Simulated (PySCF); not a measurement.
## Calculated properties of `C#C[SiH2]SC`

C₃H₆SSi.
Geometry (PBE0-D3(BJ)/def2-SVP, Å), atoms numbered from 1 in this order:
```
atom  x, y, z in Å
C1     2.082    1.520   -0.437
C2     1.562    0.492   -0.044
Si3    0.724   -1.035    0.535
S4    -1.205   -0.576    1.330
C5    -1.953    0.213   -0.133
H6     2.550    2.426   -0.780
H7     1.491   -1.658    1.647
H8     0.631   -1.965   -0.629
H9    -1.367    1.086   -0.453
H10   -2.051   -0.498   -0.966
H11   -2.955    0.546    0.168
```

Some functional groups and rings: alkyne, Si–H bond and C–Si bond.

From PBE0-D3(BJ)/def2-SVP geometry optimisation, gas phase (PySCF):

```
Point group                  : C1
Rotational constants A, B, C : 5.071, 1.933, 1.561 GHz
```

**PBE0/def2-SVPD ground state, ΔSCF and vertical TDDFT (core frozen in the response) (PySCF)**

```
Dipole moment                                                     : 1.80 D
HOMO energy                                                       : -7.03 eV
LUMO energy                                                       : -0.62 eV
HOMO–LUMO gap                                                     : 6.41 eV
Lowest singlet excitation                                         : 5.15 eV (241 nm, f = 0.013)
Strongest line among the 10 lowest singlet transitions            : S10 at 7.35 eV (169 nm, f = 0.231)
Lowest triplet excitation (Tamm–Dancoff)                          : 4.71 eV
Static isotropic polarisability                                   : 83.0 au
Vertical ionisation energy                                        : 9.08 eV
Electronic spatial extent ⟨r²⟩ about the centre of nuclear charge : 791 bohr²
```

From PBE0/pcSseg-1 ground state and GIAO shieldings, non-relativistic (PySCF):

```
Lowest Hirshfeld atomic charge                              : -0.16 e on C2
Highest Hirshfeld atomic charge                             : +0.32 e on Si3
13C chemical shifts (computed TMS as zero) by class         : 105.5 (C1), 83.8 (C2), 14.2 (C5) ppm
1H chemical shifts (computed TMS as zero) by class          : 4.84 (H7/H8), 2.45 (H6), 2.06 (H9/H10/H11) ppm
Isotropic shieldings of nuclei other than C and H, by class : 402 (Si3), 695 (S4) ppm
Mayer bond orders between heavy atoms                       : C1–C2 2.56, C2–Si3 0.91, Si3–S4 0.99, S4–C5 1.00
```

Monoisotopic mass from the formula: 101.9959 u.

A dipole of 1.80 D is allowed in C1, and pure rotational transitions are dipole-allowed. The rotational constants make it an asymmetric top with κ = (2B − A − C)/(A − C) = -0.79, nearer the prolate limit (−1). The 10 singlets span 5.15 to 7.35 eV, and their oscillator strengths add up to 0.32. S1 lies 1.26 eV below the HOMO–LUMO gap; its leading configuration is HOMO→LUMO, weight 0.96. No computed singlet falls in the visible range (750 to 380 nm, 1.65 to 3.26 eV); S1 lies 1.89 eV above its blue end. The vertical singlet–triplet gap S1 − T1 is 0.44 eV (TDDFT singlet less Tamm–Dancoff triplet; S1: HOMO→LUMO, weight 0.96; T1: HOMO→LUMO, weight 0.30, beside HOMO−1→LUMO, weight 0.20).

One conformer (not necessarily the lowest) at the PBE0-D3(BJ)/def2-SVP geometry, without solvent or vibrations. NMR classes are plain means over equivalent atoms (diastereotopic ones count apart unless rotation or inversion swaps them), as if these changed places fast; in this geometry the members of some classes differ.

Wall time of the runs with 11 atoms in the input: PBE0/pcSseg-1 NMR shielding, 11 s; PBE0-D3(BJ)/def2-SVP geometry optimisation, 28 s; TDDFT PBE0/def2-SVPD, 33 s. They ran on one thread (processor not recorded). This isn't a like-for-like benchmark.
